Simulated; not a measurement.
```yaml
crystal:
  periodic: [false, false, false]
  atoms:
    - {symbol: Ga, position_ang: [-0.044278, 0.091894, -2.462889]}
    - {symbol: N, position_ang: [-0.131217, 0.156170, -0.299316]}
    - {symbol: C, position_ang: [-0.087183, -0.041004, 1.019795]}
    - {symbol: C, position_ang: [0.277993, -0.003997, 2.227820]}
    - {symbol: H, position_ang: [-1.222776, 0.104332, 2.717607]}
    - {symbol: H, position_ang: [0.725578, 0.667504, 2.742360]}
    - {symbol: H, position_ang: [0.468505, -0.593287, 2.347954]}
    - {symbol: H, position_ang: [1.508088, 0.069389, -2.897397]}
    - {symbol: H, position_ang: [-0.594609, 1.287746, -2.653359]}
    - {symbol: H, position_ang: [-0.713882, -1.380615, -2.715076]}
basis:
  gaussian: {orbitals: "6-31G*"}
hamiltonian: {xc: {name: HF}}
correlation: {method: ccsd, electrons: all}
scf: {omitted_lower_state_checks: [starts]}
```

```sh
$ dft run in.yaml --threads 4 --pin off --events-out ev --progress --plain --max-ram 3916MiB
```

Shortened log:

```
Functional definition: HF
928 factors; integrals over basis functions are off by at most 9.5e-4 eV
mean field evaluation 1: about -55942.0320 eV, gradient 3.6e1 eV
mean field evaluation 2: about -55942.0348 eV, gradient 3.6e1 eV
mean field evaluation 4: about -55945.9663 eV, gradient 7.0e0 eV
mean field evaluation 8: about -55946.1431 eV, gradient 1.8e-1 eV
mean field -55946.14331406 eV, -2055.9828451339 hartree, gradient 4.7e-6 eV, S^2 0.000000; 0 other end points of the search recorded, 0 dependent functions left out; unrestricted orbitals would lower it
mean field evaluation 16: about -55946.8073 eV, gradient 2.4e0 eV
reference -55946.14331406 eV, -2055.9828451339 hartree; 28, 28 occupied and 64, 64 virtual orbitals, 928 factors
second order -21.25450032 eV of doubles, -0.00000000 eV of singles
cycle   1  -19.79560574 eV  change     1.5e0 eV  update   1.7e-1
cycle   2  -20.84935668 eV  change    -1.1e0 eV  update   6.7e-2
cycle   3  -21.12052650 eV  change   -2.7e-1 eV  update   3.2e-2
cycle   4  -21.11245300 eV  change    8.1e-3 eV  update   1.1e-2
cycle   5  -21.12316311 eV  change   -1.1e-2 eV  update   5.5e-3
cycle   6  -21.12883395 eV  change   -5.7e-3 eV  update   1.9e-3
cycle   7  -21.12906509 eV  change   -2.3e-4 eV  update   1.0e-3
cycle   8  -21.12872781 eV  change    3.4e-4 eV  update   3.9e-4
cycle   9  -21.12871862 eV  change    9.2e-6 eV  update   1.8e-4
cycle  10  -21.12869341 eV  change    2.5e-5 eV  update   8.1e-5
cycle  11  -21.12851862 eV  change    1.7e-4 eV  update   2.8e-5
cycle  12  -21.12855211 eV  change   -3.3e-5 eV  update   1.2e-5
WARN: the results are in doubt because among natural orbitals full CI differs from the method by -0.099 eV
Total energy: -55967.27186618 eV, -2056.7593051026 hartree
In doubt: among natural orbitals full CI differs from the method by -0.099 eV
Checks for a lower state left out: starts
```

It took 6 s on 4 threads of AMD EPYC 7B13 on a shared host, peak host memory 0.56 GiB.

The 6-31G sets use Cartesian d functions. Correlated methods freeze no core orbitals; core or outer-core shells of Ga are correlated, in sets that lack core-valence functions. The program marks the result for the charge 0 singlet as doubtful (large difference). The restricted singlet (for correlated methods, its reference) is unstable: a solution with broken spin symmetry lies lower.
